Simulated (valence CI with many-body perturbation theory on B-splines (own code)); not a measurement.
**Hyperfine factors and g values of Ra47+**

Calculated by configuration interaction combined with many-body perturbation theory (CI+MBPT): five valence electrons over a frozen Dirac-Fock core [Kr], a basis of 7 s, 7 p, 8 d, 6 f, 4 g, 1 h functions for each j, with the one-electron correlation potential Σ1, the two-electron term Σ2, the three-electron term Σ3, Breit, model QED; selected CI, second order for the rest, scaled by the run's own slope (own B-spline code, finite nucleus).

The last digits are not significant, and no measured levels were compared; by estimate large intervals hold to a few tenths of a per cent, small ones and those within an open d or f shell to about a per cent. Excitations out of the core, of the other parity, are not computed and may begin above about 170 eV (a cautious bound); beyond it only levels of the ground parity were kept, without lifetimes.

A/g_I is the dipole constant over the nuclear g factor μ/I (μ in nuclear magnetons, uniformly magnetised nucleus), B/Q the quadrupole constant per barn. Both hold the static response of the core; the bare values leave it out. Large factors of s and p1/2 electrons are usually good to 5 to 10 %; those of open d and f shells near neutrality can be off by tens of per cent, and small factors of p3/2, d and f electrons come from cancelling terms and can be off by a factor of two or in sign, in half-filled shells by more. B is blank for J = 1/2, where it vanishes, and for nearly pure S terms. Energies count from the lowest level.

Levels are named by their leading jj configuration (3d3/2^4 stands for four electrons in 3d with j = 3/2), which in mixed levels can hold well under half, so a name can repeat and another be missing. Letters in brackets count levels of one name in rising energy.

```tsv
Level	E (eV)	g	A/g_I (MHz)	A/g_I bare	B/Q (MHz/b)	B/Q bare
(4d3/2^4 4d5/2) J=5/2	0.00	1.258	18400	19200	39100	37600
(4d3/2^3 4d5/2^2) J=5/2 [a]	38.57	1.333	9960	11200	13300	12700
(4d3/2^3 4d5/2^2) J=7/2 [a]	44.32	1.170	21500	21900	45600	44000
(4d3/2^3 4d5/2^2) J=3/2 [a]	45.13	1.138	28500	28900	35000	33800
(4d3/2^3 4d5/2^2) J=11/2	45.54	1.098	28900	29000	-4100	-4260
(4d3/2^3 4d5/2^2) J=9/2	47.89	1.133	25500	25800	43400	42000
(4d3/2^3 4d5/2^2) J=5/2 [b]	49.66	1.126	26600	26900	-3540	-3360
(4d3/2^3 4d5/2^2) J=1/2	51.53	1.749	-17600	-14400		
(4d3/2^3 4d5/2^2) J=7/2 [b]	51.69	1.065	32000	32000	-50400	-48700
(4d3/2^3 4d5/2^2) J=3/2 [b]	60.45	0.803	51500	50300	-47300	-45800
(4d3/2^2 4d5/2^3) J=5/2 [a]	82.29	1.331	6540	7720	2040	1990
(4d3/2^2 4d5/2^3) J=7/2 [a]	86.76	1.212	18300	19000	-1410	-1370
(4d3/2^2 4d5/2^3) J=11/2	87.50	1.095	28100	28200	572	575
(4d3/2^2 4d5/2^3) J=9/2 [a]	88.23	1.145	24000	24300	-3410	-3310
(4d3/2^2 4d5/2^3) J=1/2 [a]	90.09	0.435	85400	82500		
(4d3/2^2 4d5/2^3) J=13/2	90.47	1.070	30400	30400	-16.3	2.73
(4d3/2^2 4d5/2^3) J=3/2 [a]	91.15	1.164	23200	23600	511	464
(4d3/2^2 4d5/2^3) J=5/2 [b]	91.55	1.020	34400	34200	-3570	-3420
(4d3/2^2 4d5/2^3) J=9/2 [b]	94.61	1.105	27400	27600	866	841
(4d3/2^2 4d5/2^3) J=7/2 [b]	95.59	0.985	37700	37300	-1680	-1620
(4d3/2^2 4d5/2^3) J=5/2 [c]	96.28	1.053	31600	31500	3120	2970
(4d3/2^2 4d5/2^3) J=3/2 [b]	96.40	0.864	47200	46300	3050	3000
(4d3/2^2 4d5/2^3) J=1/2 [b]	99.43	1.749	-24300	-21200		
(4d3/2^2 4d5/2^3) J=7/2 [c]	99.88	1.032	33900	33800	1540	1480
(4d3/2^2 4d5/2^3) J=9/2 [c]	104.03	1.104	27500	27600	10200	9910
(4d3/2^2 4d5/2^3) J=3/2 [c]	110.75	1.183	21400	21900	-8520	-8280
(4d3/2^2 4d5/2^3) J=5/2 [d]	113.05	1.180	21300	21800	7580	7360
(4d3/2 4d5/2^4) J=5/2 [a]	131.47	1.252	12000	12800	-16000	-15400
(4d3/2 4d5/2^4) J=7/2 [a]	136.15	1.184	20900	21400	-49900	-48300
(4d3/2 4d5/2^4) J=3/2 [a]	137.39	1.013	31300	31000	-36300	-35100
(4d3/2 4d5/2^4) J=11/2	137.46	1.075	29400	29400	3750	3940
(4d3/2 4d5/2^4) J=9/2	140.40	1.118	25900	26100	-51000	-49300
(4d3/2 4d5/2^4) J=5/2 [b]	142.52	1.110	26500	26700	8140	7850
(4d3/2 4d5/2^4) J=7/2 [b]	144.13	1.021	33300	33100	56400	54600
(4d3/2 4d5/2^4) J=1/2	146.98	1.378	-10500	-9180		
(4d3/2 4d5/2^4) J=3/2 [b]	155.22	0.855	50500	49500	53600	51900
(4d5/2^5) J=5/2	184.73	1.161	20400	20800	-50000	-48100
```

Cost: the run behind this took 7.8 min (wall time) on one thread of Intel Xeon at 2.3 GHz. The host was shared with other jobs.
